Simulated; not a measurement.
Reactions of H4INO2Si (`N[Si](O)(O)I`).

Gas-phase electronic energies from the program, PBE0-D4/def2-TZVP geometries. CBS: MP2 limit from def2 TZ/QZ plus the TZ coupled-cluster correction, frozen cores. This one scheme is used for every species, atoms too. For atomizations the MP2-based limit and the directly extrapolated one differ by several kJ/mol either way, and by 10 to 25 for some Ge, Se and Sn compounds, so smaller differences from it don't rank the levels. DFT in def2-TZVPP. B3LYP here is the variant with VWN-RPA as its local correlation; programs differ in this. No spin–orbit coupling; open shells (•) take unrestricted orbitals. Spin–orbit coupling would lower the free atoms: a little for O, Si; strongly for I. Elements past krypton have def2 core potentials. Bonds to I, Te are less sure, by a few kJ/mol each and by 10 to 20 or more in all where they break to atoms, as the def2 sets lack core-valence functions. Each species was taken in one conformer, which may not be the lowest.

```json
{"reaction": "`N[Si](O)(O)I` + H₂S → `N[Si](O)(O)S` + HI", "CCSD(T)/CBS(def2) (kJ/mol)": "26"}
{"reaction": "`N[Si](O)(O)I` + NH₃ → `N[Si](N)(O)O` + HI", "CCSD(T)/CBS(def2) (kJ/mol)": "24"}
{"reaction": "`N[Si](O)(O)I` + H–F → `N[Si](O)(O)F` + HI", "CCSD(T)/CBS(def2) (kJ/mol)": "?"}
{"reaction": "`N[Si](O)(O)I` + H₂Te → `N[Si](O)(O)[TeH]` + HI", "CCSD(T)/CBS(def2) (kJ/mol)": "28"}
{"reaction": "`N[Si](O)(O)I` + `C=C(F)S` → `N[Si](O)(O)F` + `C=C(S)I`", "CCSD(T)/CBS(def2) (kJ/mol)": "-109"}
{"reaction": "`N[Si](O)(O)I` + `BO[SiH2]N` → `N[SiH2]O[Si](N)(O)O` + `BI`", "CCSD(T)/CBS(def2) (kJ/mol)": "17"}
{"reaction": "`N[Si](O)(O)I` + H₂O → `N[Si](O)(O)O` + HI", "CCSD(T)/CBS(def2) (kJ/mol)": "-23"}
{"reaction": "`N[Si](O)(O)I` → 4 H• + I• + N• + 2 O• + Si•", "CCSD(T)/CBS(def2) (kJ/mol)": "3355"}
{"reaction": "`N[Si](O)(O)I` + ethylene → `C=C[Si](N)(O)O` + HI", "CCSD(T)/CBS(def2) (kJ/mol)": "?"}
{"reaction": "`N[Si](O)(O)I` → `OI` + `N[Si]O`", "CCSD(T)/CBS(def2) (kJ/mol)": "?"}
```

Q: Fill in the missing values. (Best estimate.)

A: the program gave: `N[Si](O)(O)I` + H–F → `N[Si](O)(O)F` + HI: -67.8 kJ/mol; `N[Si](O)(O)I` + ethylene → `C=C[Si](N)(O)O` + HI: +88.6 kJ/mol; `N[Si](O)(O)I` → `OI` + `N[Si]O`: +493.1 kJ/mol.

Largest T1 diagnostic: 0.014, for `N[Si]O`.

Wall times of runs on species here (2 to 15 atoms): PBE0-D4/def2-TZVPP single point (21 runs), 0.15 to 4.5 s each on 2 to 4 threads, plus one NVIDIA H100 GPU for 2 of the runs; PBE0-D4/def2-TZVP relaxation (21 runs), 0.6 to 68 s each on 2 to 4 threads, plus one NVIDIA H100 GPU for 2 of the runs; CCSD(T)/def2-TZVPP single point (21 runs), 0.25 s to 6.7 min each on 2 to 4 threads, plus one NVIDIA H100 GPU for 2 of the runs; PBE0-D4/def2-TZVP vibrational analysis (19 runs), 0.8 s to 3.4 min each on 2 to 4 threads. They ran on various AMD EPYC, Arm Neoverse and Intel Xeon processors (where recorded). Some hosts and some GPUs were shared, so the times are rough. The program was a development build.
